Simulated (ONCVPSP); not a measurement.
Pseudopotential generation for neon: ONCV, PBE, scalar-relativistic.

| Item | Value |
| --- | --- |
| Element | Ne (Z = 10) |
| Generator | ONCVPSP 4.0.1 |
| Type | optimised norm-conserving Vanderbilt (ONCV) |
| Functional | PBE |
| Relativity | scalar-relativistic |
| Frozen core | [He] |
| Valence charge | 8 |
| Reference configuration | 2s2 2p6 |
| Partial waves | 2s: rc 0.70 bohr, ncon 4, nbas 7, qcut 10.6 1/bohr, 2 projectors, debl 1.7 Ha; 2p: rc 1.15 bohr, ncon 4, nbas 7, qcut 9.9 1/bohr, 2 projectors, debl 2.3 Ha |
| Local potential | polynomial inside 0.55 bohr (lpopt 1, dvloc0 0 Ha) |
| Core correction | Teter function, fcfact 4.5, rcfact 1.65 |

Calculated quality:

```
Cutoffs needed             : 97 Ha and 228 Ha (the cutoffs (Ha) at which the residual kinetic energy of the hardest occupied pseudo-wave falls to 1 and 0.1 mHa per electron)
Ghost test                 : no bound ghost flagged; no localised positive-energy state flagged
Largest excitation error   : +1984 meV (all-electron minus pseudo) for 2s2 2p2, out of 4 test configurations
rms error of d²Exc/dni dnj : 1.87 mHa without and 1.87 mHa with the model core
```

Generation and tests took about 1.7 s on one core of a shared server CPU.
